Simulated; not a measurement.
Reactions of ClGeH3, SMILES `[Cl][GeH3]`.

Isolated molecules relaxed with PBE0-D4/def2-TZVP; ΔE leaves out vibrations. CCSD(T)/CBS adds triple-zeta CCSD(T) − MP2 to the extrapolated MP2 energy (def2 sets, frozen cores). This one scheme is used for every species, atoms too. DFT in def2-TZVPP. Open shells (•) are unrestricted, without spin–orbit coupling. Spin–orbit coupling would lower the free atoms: a little for Cl, F; clearly for Ge. For Ge outer-core shells are correlated without core-valence functions, so the limit isn't a true one: a few kJ/mol of doubt a bond, and 10 to 20 or more in all where bonds break to atoms. Scalar relativity is left out up to krypton. Each species was taken in one conformer, which may not be the lowest.

```
                                                                reaction  MP2/CBS(def2) (eV)  r2SCAN-D4 (eV)
                                       `[Cl][GeH3]` → `[Cl][GeH2]`• + H•                3.83            3.69
                                 `[Cl][GeH3]` + F• → `[Cl][GeH2]`• + H–F               -2.53           -2.27
                         `[Cl][GeH3]` + `[SiH3]`• → `[Cl][GeH2]`• + SiH₄               -0.28           -0.30
                          `[Cl][GeH3]` + `N=C=S` → `S=C=[N][GeH3]` + HCl                0.16            0.30
                          `[Cl][GeH3]` + `N=C=O` → `O=C=[N][GeH3]` + HCl                0.27            0.37
                                         `[Cl][GeH3]` → Cl• + Ge• + 3 H•               13.26           13.32
`[Cl][GeH3]` + `C=[CH][Al]([Cl])[Cl]` → `[Cl][Al]([Cl])[GeH3]` + `C=CCl`                1.14            1.04
                         `[Cl][GeH3]` + `CCOCN` → `NC[O][GeH3]` + `CCCl`                0.32            0.40
                           `[Cl][GeH3]` + `[CH3]`• → `[Cl][GeH2]`• + CH₄               -1.03           -0.99
                                         `[Cl][GeH3]` → `[Cl][GeH]` + H₂                1.43            1.44
```

Q: Give the CCSD(T)/CBS values in the same order. (Estimate.)

A: the program gave: 3.93, -2.25, -0.29, 0.18, 0.28, 13.37, 1.08, 0.35, -0.97, 1.35 eV.

Largest T1 diagnostic: 0.019, for `N=C=S`.

Wall-clock times of runs on species here (2 to 14 atoms): PBE0-D4/def2-TZVPP single point (20 runs), 0.05 to 6.5 s each on 2 to 4 threads; r2SCAN-D4/def2-TZVPP single point (20 runs), 0.2 to 11 s each on 2 to 4 threads; CCSD(T)/def2-TZVPP single point (20 runs), 0.1 s to 5 min each on 2 to 4 threads, plus one NVIDIA H100 GPU for 2 of the runs; PBE0-D4/def2-TZVP relaxation (20 runs), 0.15 to 68 s each on 2 to 4 threads; PBE0-D4/def2-TZVP vibrational analysis (18 runs), 0.15 s to 4.3 min each on 2 to 4 threads. They ran on various AMD EPYC, Arm Neoverse and Intel Xeon processors (where recorded). Some hosts and some GPUs were shared, and the program was a development build.
